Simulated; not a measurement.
Exchange energies: the exact (Fock) value of the Kohn-Sham orbitals and density-functional approximations, as 100 (|E| - |E exact|)/|E exact|, negative where the magnitude is too small. Species: Pb3+ [Xe] 4f14 5d10 6s1; Cm+ [Rn] 5f7 7s2; Lr+ [Rn] 5f14 7s2. Calculated with a radial shooting solver on a logarithmic mesh with Libxc functionals: non-relativistic Kohn-Sham, exchange-only B88, spin-polarised, spherical densities, point nucleus. Every spin shell is full or empty, so the densities are truly spherical. Functionals are evaluated on that one density, not self-consistently.

| functional | Pb3+ | Cm+ | Lr+ |
|---|---|---|---|
| exact (hartree) | -358.388 | -462.150 | -519.565 |
| LDA | -3.78 | -3.50 | -3.35 |
| B88 | +0.05 | +0.06 | +0.09 |
| PBE | -0.36 | -0.33 | -0.29 |
| PW91 | +0.03 | +0.04 | +0.07 |
| OPTX | +1.92 | +2.10 | +2.22 |
| WC | -0.63 | -0.57 | -0.52 |
| B86b | -0.02 | -0.01 | +0.01 |
| EV93 | -0.53 | -0.55 | -0.54 |
| TPSS | -0.44 | -0.47 | -0.46 |
| r2SCAN | -0.19 | -0.23 | -0.22 |
| Tao-Mo | -0.85 | -0.83 | -0.79 |
| MVS | +0.07 | +0.03 | +0.05 |

Timing: 3 timed runs behind this needed 0.41 to 0.51 s of wall time each, on one thread (processor not recorded).
